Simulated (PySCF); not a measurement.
In(Cl)2(Me)(OH2) (CH₅Cl₂InO), SMILES O.[Cl][In]([CH3])[Cl] (of its parts, which are bonded in the computed structure), neutral, multiplicity 1.

Geometry: B3LYP-D3(BJ)/def2-SVP. The structure was generated by enumeration; whether it is a known compound was not checked. The def2 effective core potentials stand for the cores of In; spin–orbit coupling is left out.

All values below come from PBE/def2-TZVP (PySCF).

Symmetry labels are those of the subgroup Cs that the program uses (full group Cs).

Computed valence orbital energies around the gap with their symmetry:
```json
[
 {"orbital": "HOMO−7", "symmetry": "A'", "energy (eV)": "-10.30"},
 {"orbital": "HOMO−6", "symmetry": "A'", "energy (eV)": "-9.06"},
 {"orbital": "HOMO−5", "symmetry": "A\"", "energy (eV)": "-8.18"},
 {"orbital": "HOMO−4", "symmetry": "A'", "energy (eV)": "-7.86"},
 {"orbital": "HOMO−3", "symmetry": "A'", "energy (eV)": "-7.38"},
 {"orbital": "HOMO−2", "symmetry": "A\"", "energy (eV)": "-7.27"},
 {"orbital": "HOMO−1", "symmetry": "A\"", "energy (eV)": "-7.06"},
 {"orbital": "HOMO", "symmetry": "A'", "energy (eV)": "-7.02"},
 {"orbital": "LUMO", "symmetry": "A'", "energy (eV)": "-2.20"},
 {"orbital": "LUMO+1", "symmetry": "A'", "energy (eV)": "-1.22"},
 {"orbital": "LUMO+2", "symmetry": "A'", "energy (eV)": "-0.13"},
 {"orbital": "LUMO+3", "symmetry": "A\"", "energy (eV)": "0.00"}
]
```
